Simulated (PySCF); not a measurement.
The vertical singlet excitations below were computed for one of the candidates. Method used: TDDFT B3LYP/def2-SVPD, vertical, gas phase, core orbitals frozen in the response (PySCF). Geometries: GFN2-xTB, one conformer each.

| state | E (eV) | f |
| --- | --- | --- |
| S1 | 4.48 | 0.0056 |
| S2 | 4.82 | 0.383 |
| S3 | 5.64 | 0.0040 |
| S4 | 5.94 | 0.0031 |
| S5 | 6.28 | 0.0008 |
| S6 | 6.35 | 0.0002 |
| S7 | 6.38 | 0.043 |
| S8 | 6.48 | 0.0073 |

Orbital energies (eV): HOMO-3 -9.19, HOMO-2 -8.05, HOMO-1 -7.21, HOMO -6.41, LUMO -1.62, LUMO+1 0.30, LUMO+2 0.43.

Question: Which structure fits?
A. `C=C(C)/P=C/C`
B. `CC1=CPCC1`
C. `[SiH3]P1CCSCC1`

Answer: A. Its S1, at 4.48 eV, is the lowest among the candidates; the nearest of the others has S1 at 5.30 eV. S1 is HOMO-1→LUMO (99%). Löwdin shares by element: HOMO carbon 58% or more, phosphorus 24% (atoms not listed hold the other 19%); LUMO carbon 56% or more, phosphorus 30%. At the same level the other candidates give, for their lowest levels:
- `CC1=CPCC1`: 5.33 eV (f 0.069); 5.79 eV (f 0.019); 5.99 eV (f 0.017); 6.48 eV (f 0.136); 6.58 eV (f 0.025); T1 4.04 eV; HOMO -6.30, LUMO -0.19 eV
- `[SiH3]P1CCSCC1`: 5.30 eV (f 0.001); 5.47 eV (f 0.015); 5.67 eV (f 0.000); 5.80 eV (f 0.017); 5.85 eV (f 0.089); T1 4.93 eV; HOMO -6.21, LUMO -0.01 eV

Shape of the structure used: `[CH2:1]=[C:2]([CH3:3])/[P:4]=[CH:5]/[CH3:6]`: C1–C2–P4–C5 180°.
Triplets come from the Tamm–Dancoff approximation.

Timing: 3 timed runs behind this (TDDFT B3LYP/def2-SVPD; inputs of 15 to 18 atoms) took 22 s to 1.9 min of wall time each, on one thread of Arm Neoverse N1 or Intel Xeon 6975P-C (where recorded). Some hosts were shared with other jobs, which can slow a run.
